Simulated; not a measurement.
Species: C3H9GaO3, net charge 0, singlet state. SMILES: C[O][Ga]([O]C)[O]C
Coordinates optimised at B3LYP-D3(BJ)/def2-TZVP:
```
Ga
O 1 1.7716
C 2 1.4220 1 122.34
H 3 1.0935 2 109.16 1 121.58
H 3 1.0935 4 108.38 2 -118.88
H 3 1.0936 4 108.45 5 -117.53
O 1 1.7801 2 117.08 3 -179.92
C 7 1.4175 1 124.67 2 -179.32
H 8 1.0920 7 107.77 1 -176.82
H 8 1.0949 9 108.03 7 -121.71
H 8 1.0950 9 108.04 10 -116.91
O 1 1.7893 2 116.90 3 0.05
C 12 1.4166 1 125.61 2 -179.28
H 13 1.0923 12 107.99 1 -176.64
H 13 1.0950 14 108.00 12 -121.74
H 13 1.0951 14 108.02 15 -116.84
```
Charge 0, spin multiplicity 1.

Computed values are from the program. Valence correlation only, unless marked. Open shells are spin-unrestricted. Spin-orbit coupling is left out. The frozen core is the preceding noble-gas configuration, with the filled d and f shells of earlier blocks. No relativistic terms. CBS marks a two-point X^-3 extrapolation of the correlation energy; Hartree-Fock from the larger set.

```json
{
 "atomisation energy De": "1439.0 kcal/mol at CCSD(T)/CBS(cc-pVTZ,cc-pVQZ)",
 "total_energy": "-2268.4875 Eh at CCSD(T)/CBS(cc-pVTZ,cc-pVQZ)",
 "dipole_moment": "2.29 D at CCSD(T)/aug-cc-pVDZ",
 "T1 diagnostic": "0.013 at CCSD/cc-pVQZ"
}
```
